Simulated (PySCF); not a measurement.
F2Ge, charge +1, doublet, at a GFN2-xTB geometry (a state made from the parent by changing its charge; the spin is typed, not shown lowest); B3LYP/def2-SVP, C-PCM(n-hexane) in PySCF.

Input for PySCF:
```python
from pyscf import gto, scf, dft, solvent

mol = gto.Mole()
mol.atom = '''
    Ge    0.032454   -0.021642    0.299600
    F     0.771473    1.471419   -0.518933
    F    -0.886865   -1.394470   -0.546312
'''
mol.basis = 'def2-svp'
mol.charge = 1
mol.spin = 1
mol.verbose = 4
mol.build()

mf = dft.UKS(mol)
mf.xc = 'b3lyp'
mf = mf.PCM()
mf.with_solvent.method = 'C-PCM'
mf.with_solvent.eps = 1.8819
mf.kernel()
```

Question: Write the output that PySCF gives for this input, abridged.

Answer: 
```
PySCF version 2.14.0

[INPUT] verbose = 4
[INPUT] num. atoms = 3
[INPUT] num. electrons = 49
[INPUT] charge = 1
[INPUT] spin (= nelec alpha-beta = 2S) = 1
[INPUT] symmetry False subgroup None
[INPUT] Mole.unit = angstrom
[INPUT] Symbol           X                Y                Z      unit          X                Y                Z       unit  Magmom
[INPUT]  1 Ge     0.032454000000  -0.021642000000   0.299600000000 AA    0.061329171647  -0.040897452788   0.566161946920 Bohr   0.0
[INPUT]  2 F      0.771473000000   1.471419000000  -0.518933000000 AA    1.457872682497   2.780578924481  -0.980641246999 Bohr   0.0
[INPUT]  3 F     -0.886865000000  -1.394470000000  -0.546312000000 AA   -1.675931959462  -2.635166388922  -1.032380058563 Bohr   0.0

nuclear repulsion = 177.157103506015
number of shells = 24
number of NR pGTOs = 122
number of NR cGTOs = 60
basis = def2-svp
ecp = {}

******** <class 'pyscf.solvent._attach_solvent.PCMUKS'> ********
method = PCMUKS
initial guess = minao
damping factor = 0
level_shift factor = 0
DIIS = <class 'pyscf.scf.diis.CDIIS'>
diis_start_cycle = 1
diis_space = 8
diis_damp = 0
SCF conv_tol = 1e-09
SCF conv_tol_grad = None
SCF max_cycles = 50
direct_scf = True
direct_scf_tol = 1e-13
number electrons alpha = 25  beta = 24
XC library pyscf.dft.libxc version 7.1.2
    S. Lehtola, C. Steigemann, M. J. T. Oliveira, and M. A. L. Marques,  SoftwareX 7, 1–5 (2018)
XC functionals = b3lyp
    P. J. Stephens, F. J. Devlin, C. F. Chabalowski, and M. J. Frisch,  J. Phys. Chem. 98, 11623 (1994)
radial grids:
    Treutler-Ahlrichs [JCP 102, 346 (1995); DOI:10.1063/1.469408] (M4) radial grids

becke partition: Becke, JCP 88, 2547 (1988); DOI:10.1063/1.454033
pruning grids: <function nwchem_prune>
grids dens level: 3
symmetrized grids: False
atomic radii adjust function: <function treutler_atomic_radii_adjust>
small_rho_cutoff = 0
******** <class 'pyscf.solvent.pcm.PCM'> (In testing) ********

WARN: PCM is an experimental feature. It is still in testing.
Features and APIs may be changed in the future.

lebedev_order = 29 (302 grids per sphere)
eps = 1.8819
frozen = False
Set gradient conv threshold to 3.16228e-05
tot grids = 49168
PCM E_diel = -0.000139833251464337
Solvent Energy = -0.000139833251464337
init E= -2275.58079227169

PCM E_diel = -0.0668252399482973
Solvent Energy = -0.0668252399482973
cycle= 1 E= -2275.76385445372  delta_E= -0.183  |g|= 0.728  |ddm|= 1.41
PCM E_diel = -0.0793530484334178
Solvent Energy = -0.0793530484334178
cycle= 2 E= -2273.86510371431  delta_E=  1.9  |g|= 2.29  |ddm|= 2.32
PCM E_diel = -0.05148796632419
Solvent Energy = -0.05148796632419
cycle= 3 E= -2275.99604843398  delta_E= -2.13  |g|= 0.138  |ddm|=  1.6
PCM E_diel = -0.0501893534599701
Solvent Energy = -0.0501893534599701
cycle= 4 E= -2275.99760253909  delta_E= -0.00155  |g|= 0.0949  |ddm|= 0.123
PCM E_diel = -0.050750953645817
Solvent Energy = -0.050750953645817
cycle= 5 E= -2276.0004488261  delta_E= -0.00285  |g|= 0.0196  |ddm|= 0.0442
PCM E_diel = -0.0510202554942579
Solvent Energy = -0.0510202554942579
cycle= 6 E= -2276.00067581757  delta_E= -0.000227  |g|= 0.00263  |ddm|= 0.0237
PCM E_diel = -0.0510129927813112
Solvent Energy = -0.0510129927813112
cycle= 7 E= -2276.00068304625  delta_E= -7.23e-06  |g|= 0.00251  |ddm|= 0.00695
PCM E_diel = -0.0510045501649964
Solvent Energy = -0.0510045501649964
cycle= 8 E= -2276.00068498602  delta_E= -1.94e-06  |g|= 0.00162  |ddm|= 0.00301
PCM E_diel = -0.0509941247681687
Solvent Energy = -0.0509941247681687
cycle= 9 E= -2276.00068626782  delta_E= -1.28e-06  |g|= 0.000182  |ddm|= 0.00198
PCM E_diel = -0.0509952840920775
Solvent Energy = -0.0509952840920775
cycle= 10 E= -2276.0006863082  delta_E= -4.04e-08  |g|= 4.11e-05  |ddm|= 0.000455
PCM E_diel = -0.050995226096183
Solvent Energy = -0.050995226096183
cycle= 11 E= -2276.00068631226  delta_E= -4.05e-09  |g|= 1.01e-05  |ddm|= 0.00018
PCM E_diel = -0.0509952689148075
Solvent Energy = -0.0509952689148075
cycle= 12 E= -2276.00068631254  delta_E= -2.81e-10  |g|= 4.53e-06  |ddm|= 3.98e-05
PCM E_diel = -0.050995294440934
Solvent Energy = -0.050995294440934
Extra cycle  E= -2276.00068631257  delta_E= -3.37e-11  |g|= 3.88e-06  |ddm|= 1.44e-05
converged SCF energy = -2276.00068631257  <S^2> = 0.75865545  2S+1 = 2.0086368
```
